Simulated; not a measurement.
Values are calculated unless marked as measured or tabulated.
Tb III, 63 electrons, occupied as [Xe] 4f9.

Level of theory: Dirac Kohn-Sham, PW91, spin-unpolarised, spherical densities, point nucleus; open shells fill j = l - 1/2 first (a radial shooting solver on a logarithmic mesh with Libxc functionals).

Energy parts (eV):
part                      energy
total                 -318907.23
kinetic                348833.62
electron-nucleus      -784239.09
Hartree                123527.59
exchange-correlation    -7029.34

Orbitals (lengths in bohr, moments of r in powers of bohr):
| orbital | occ. | eigenvalue (eV) | <r^4> | <r> | small-component weight |
|---|---|---|---|---|---|
| 1s1/2 | 2 | -51824.38 | 1.063e-06 | 0.02150 | 5.88e-02 |
| 2s1/2 | 2 | -8597.556 | 0.0001674 | 0.09095 | 1.30e-02 |
| 2p1/2 | 2 | -8170.794 | 0.0001033 | 0.07589 | 1.31e-02 |
| 2p3/2 | 4 | -7423.919 | 0.0001370 | 0.08284 | 1.21e-02 |
| 3s1/2 | 2 | -1917.190 | 0.006465 | 0.2389 | 4.14e-03 |
| 3p1/2 | 2 | -1731.696 | 0.005859 | 0.2286 | 4.08e-03 |
| 3p3/2 | 4 | -1577.522 | 0.007233 | 0.2418 | 3.81e-03 |
| 3d3/2 | 4 | -1258.054 | 0.005196 | 0.2141 | 3.69e-03 |
| 3d5/2 | 6 | -1224.418 | 0.005545 | 0.2182 | 3.61e-03 |
| 4s1/2 | 2 | -390.5672 | 0.1598 | 0.5415 | 1.32e-03 |
| 4p1/2 | 2 | -317.9186 | 0.1816 | 0.5528 | 1.24e-03 |
| 4p3/2 | 4 | -283.5988 | 0.2245 | 0.5830 | 1.14e-03 |
| 4d3/2 | 4 | -164.0212 | 0.3220 | 0.6179 | 9.70e-04 |
| 4d5/2 | 6 | -157.8266 | 0.3452 | 0.6287 | 9.43e-04 |
| 4f5/2 | 6 | -17.2020 | 3.651 | 0.8869 | 5.37e-04 |
| 4f7/2 | 3 | -16.4162 | 4.082 | 0.9048 | 5.25e-04 |
| 5s1/2 | 2 | -61.3689 | 5.843 | 1.326 | 2.70e-04 |
| 5p1/2 | 2 | -41.8411 | 10.00 | 1.493 | 2.12e-04 |
| 5p3/2 | 4 | -37.4239 | 13.00 | 1.593 | 1.87e-04 |

The highest occupied level is 4f7/2 at -16.416 eV. The density falls to 0.001 e/bohr^3 at r = 3.44 bohr. Summed over all electrons, <r^2> = 38.90 bohr^2, which gives a Langevin (diamagnetic) susceptibility term of -30.8 x 10^-6 cm^3/mol. For comparison, the ionisation energy in NIST's Atomic Spectra Database is 21.82 eV (semi-empirical). In exact Kohn-Sham theory the highest level is minus the ionisation energy, but local and semilocal functionals leave it too shallow, through self-interaction and a potential that decays too fast; potentials with the right tail come closer.

Beside tabulated values, note that spin-unpolarised runs miss the spin-polarisation part of the exchange energy of open shells.

Run time: the run behind this took 0.16 s on one thread (processor not recorded).
